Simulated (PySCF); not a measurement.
# Electric field gradients and quadrupole coupling constants

Species: C₅H₆F₄OS.
Atom-mapped SMILES: `[CH3:1][C@@H:2]([F:3])[O:4][C:5](=[S:6])[CH2:7][C:8]([F:9])([F:10])[F:11]` (hydrogens: H12, H13, H14 on C1; H15 on C2; H16, H17 on C7)

Structure used (GFN2-xTB), in Å, numbered top down from 1:
```xyz
17
C5H6F4OS angstrom
C      2.711    0.356    0.077
C      1.601   -0.629    0.371
F      1.461   -0.786    1.724
O      0.397   -0.111   -0.131
C     -0.660   -0.911   -0.292
S     -0.685   -2.514   -0.071
C     -1.870   -0.144   -0.763
C     -2.219    0.998    0.185
F     -2.322    0.596    1.454
F     -3.400    1.544   -0.145
F     -1.324    1.989    0.158
H      2.859    0.431   -0.996
H      3.626    0.017    0.553
H      2.436    1.331    0.473
H      1.785   -1.637   -0.037
H     -2.727   -0.815   -0.827
H     -1.675    0.299   -1.744
```

Field gradients from the PBE0/pcSseg-1 density (PySCF, non-relativistic), principal values in atomic units, ordered |Vxx| ≤ |Vyy| ≤ |Vzz|:

```json
{"atom": "O4", "Vxx": "-0.6407", "Vyy": "-1.0482", "Vzz": "1.6889"}
{"atom": "S6", "Vxx": "1.1970", "Vyy": "1.4748", "Vzz": "-2.6718"}
```

Question: Find the asymmetry η = (Vxx − Vyy)/Vzz and the couplings χ = eQV/h (234.96 MHz × Q in barn × V in au), with Q(17O) = −0.0256 b, Q(33S) = −0.0678 b.

Answer: 
| atom | environment | nucleus | η | χzz (MHz) | χxx (MHz) | χyy (MHz) |
| --- | --- | --- | --- | --- | --- | --- |
| O4 | oxygen bonded to 2 C | 17O | 0.24 | -10.16 | 3.85 | 6.30 |
| S6 | thiocarbonyl sulfur | 33S | 0.10 | 42.56 | -19.07 | -23.49 |

Question: What is Vzz at O4 in SI units (1 au = 9.71736 × 10²¹ V/m²)?

Answer: 1.6889 au = 16.411 × 10²¹ V/m².

Were the hydrogens deuterons (Q(2H) = 0.00286 b), χzz would run from 174 kHz (H15) to 212 kHz (H12).

Geometry: GFN2-xTB, one conformer, isolated molecule. GFN2-xTB bond lengths can be off by several hundredths of an ångström, more for odd bonds, and the gradients follow them. A larger basis could move these couplings by a tenth or more.

The PBE0/pcSseg-1 NMR shielding run behind this (17 atoms in its input) took 43 s of wall time on one thread (processor not recorded).
